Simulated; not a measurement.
Reactions of `[SnH3][CH2][SnH3]`.

Calculated with an electronic-structure code (gas phase, PBE0-D4/def2-TZVP geometries, no zero-point term in ΔE). CCSD(T)/CBS adds triple-zeta CCSD(T) − MP2 to the extrapolated MP2 energy (def2 sets, frozen cores). This one scheme is used for every species. def2 core potentials past Kr. For Sn outer-core shells are correlated without core-valence functions, which leaves a few kJ/mol of doubt a bond. One conformer a species, not always the lowest.

Problem. Order these by ΔE at CCSD(T)/CBS, lowest first. (An estimate is asked.)
A. `[SnH3][CH2][SnH3]` + `C=N` → `N=[CH][SnH3]` + `[CH3][SnH3]`
B. `[SnH3][CH2][SnH3]` + `ClBCCl` → `ClB[CH2][SnH3]` + `Cl[CH2][SnH3]`
C. `[SnH3][CH2][SnH3]` + HCl → `Cl[CH2][SnH3]` + `[SnH4]`
D. `[SnH3][CH2][SnH3]` + `NC(F)[SiH2]O` → `N[CH](F)[SnH3]` + `O[SiH2][CH2][SnH3]`

Solution. B (-0.20 eV), D (-0.09 eV), A (+0.19 eV), C (+0.73 eV).

Largest T1 diagnostic: 0.014, for `N=[CH][SnH3]`.

Wall-clock times of runs on species here: PBE0-D4/def2-TZVP vibrational analysis (8 runs), 1.5 s to 6.9 min each. They ran on 2 to 4 threads of various AMD EPYC, Arm Neoverse and Intel Xeon processors (where recorded). Some shared hosts; development build.
